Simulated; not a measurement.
The numbers below are computed, except where a source is named.
Correlation energies from several functionals, in hartree. Species: Eu61+ [He]; H 1s1; Cd [Kr] 4d10 5s2; Mg+ [Ne] 3s1; Ne [Ne]. Level of theory: non-relativistic Kohn-Sham, exchange-only LDA, spin-polarised, spherical densities, point nucleus (a radial shooting solver on a logarithmic mesh with Libxc functionals). Every spin shell is full or empty, so the densities are truly spherical. Functionals are evaluated on that one density, not self-consistently.

functional,Eu61+,H,Cd,Mg+,Ne
PW92,-0.31102,-0.021565,-4.5479,-0.84045,-0.73854
PZ,-0.31277,-0.021704,-4.5461,-0.83730,-0.73593
Wigner,-0.11226,0,-2.5592,-0.53657,-0.51439
PBE,-0.048185,-0.0056618,-2.5306,-0.38090,-0.34542
P86,-0.27517,-0.0026443,-2.8715,-0.42653,-0.38368
PW91,-0.078219,-0.0062563,-2.7338,-0.41965,-0.37681
OP (B88),-0.083697,0,-2.3486,-0.41713,-0.37635
SCAN,-0.045883,0,-2.5388,-0.37900,-0.34356
r2SCAN,-0.045883,0,-2.5543,-0.38204,-0.34572
Tao-Mo,-0.033585,0,-2.4436,-0.34305,-0.30963

Cost: 5 timed runs behind this took 0.04 to 0.2 s of wall time each (median 0.08 s), on one thread (processor not recorded).
